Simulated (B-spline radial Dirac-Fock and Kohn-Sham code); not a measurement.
The K-LL Auger spectrum of Db

System: the free dubnium atom, configuration [Rn] 5f14 6d3 7s2 (predicted ground configuration).

The computed values come from a radial B-spline solver: Dirac-Fock energy differences between relaxed states, corrected for Breit and QED terms. The two-hole levels come from diagonalising the Coulomb interaction among the jj configurations; intensities are independent-particle Coulomb rates. Kinetic energies are from the vacuum level. Electron correlation is not included. Open outer shells are spectators and are not coupled to the holes. The rates lack the Breit term, which in heavy atoms raises K-L1L1 and K-L1L2. Labels follow the leading weight; the literature often keeps the label of the LS limit.

```
kinetic energy (eV)  J  leading jj holes (weight)  leading LS term (weight)
            96531.7  0                L1L1 (1.00)                ¹S0 (1.00)
            97546.7  1                L1L2 (1.00)                ³P1 (0.66)
            97610.7  0                L1L2 (1.00)                ³P0 (1.00)
            98423.3  0                L2L2 (1.00)                ³P0 (0.66)
           105027.7  1                L1L3 (1.00)                ¹P1 (0.66)
           105160.0  2                L1L3 (1.00)                ³P2 (1.00)
           106037.8  2                L2L3 (1.00)                ¹D2 (0.67)
           106073.7  1                L2L3 (1.00)                ³P1 (1.00)
           113508.2  0                L3L3 (1.00)                ¹S0 (0.66)
           113585.3  2                L3L3 (1.00)                ³P2 (0.67)
```

The intensity is shared as follows: 97546.7 eV 29.7 %, 106037.8 eV 24.3 %, 96531.7 eV 19.4 %, 105027.7 eV 8.6 %, 97610.7 eV 6.3 %, 113585.3 eV 5.7 %, 105160.0 eV 3.1 %, 98423.3 eV 2.1 %, 113508.2 eV 0.4 %, 106073.7 eV 0.3 %.

The strongest line, by its leading LS label ³P1, lies at 97546.7 eV. The mean weight of the leading component is 1.00 in jj and 0.80 in LS coupling, so jj labels describe these levels better.
